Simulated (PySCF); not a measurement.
**From computed data to an observable: oscillator strength and radiative lifetime**

B(H)(F)2(HOMe) (CH5BF2O), SMILES OC.B(F)F (of its parts, which are bonded in the computed structure), neutral, multiplicity 1.

The structure is a stationary point at PBE0-D3(BJ)/def2-SVP. The structure was generated by enumeration; whether it is a known compound was not checked.

TDA-ωB97X/def2-SVPD run with PySCF puts the first singlet state with f over 0.02 at 8.68 eV (vertical), with the transition dipole (-0.120, -0.256, 0.300) in atomic units.

**Question.** Find the oscillator strength, the wavelength and the radiative lifetime that this transition would have in vacuum if emission retraced absorption.

**Answer.** 
|μ|² = 0.1699 au, so |μ| = 1.05 D. ΔE = 8.68/27.211 = 0.3190 hartree. f = (2/3) ΔE |μ|² = 0.036 (the program prints 0.036).
λ = 1239.84/8.68 = 143 nm; ν = 70009 cm⁻¹.
Einstein's coefficient A = 0.6670 ν² f s⁻¹ (ν in cm⁻¹) = 1.2e8 s⁻¹, so τ = 1/A = 8.5 ns. This state is S1. The figure is the radiative limit of this one transition; relaxation, internal conversion, crossing to triplets and a medium change what is measured.
